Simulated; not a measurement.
Mg III, 10 electrons, occupied as [Ne] (the NIST ground configuration).

All-electron calculation, non-relativistic Kohn-Sham, r2SCAN, spin-polarised, spherical densities, point nucleus; meta-GGA in the generalised Kohn-Sham scheme. Program: a radial shooting solver on a logarithmic mesh with Libxc functionals.

Energy parts (hartree):
| part | energy |
|---|---|
| total | -199.22142 |
| kinetic | 198.89895 |
| electron-nucleus | -469.98401 |
| Hartree | 87.91708 |
| exchange-correlation | -16.05343 |

Orbitals (lengths in bohr, moments of r in powers of bohr; r(90%) holds 90 % of the orbital's charge):
| orbital | occ. | eigenvalue (hartree) | r(90%) |
|---|---|---|---|
| 1s | 2 | -47.28658 | 0.234 |
| 2s | 2 | -3.77086 | 1.10 |
| 2p | 6 | -2.49942 | 1.16 |

The highest occupied level is 2p at -68.013 eV. The electron density at the nucleus is 1092 e/bohr^3. Virial ratio -V/T = 2.00162. Summed over all electrons, <r^2> = 4.758 bohr^2, which gives a Langevin (diamagnetic) susceptibility term of -3.77 x 10^-6 cm^3/mol. The density falls to 0.001 e/bohr^3 at r = 2.19 bohr.

Run time: the run behind this needed 0.1 s of wall time on one thread (processor not recorded).
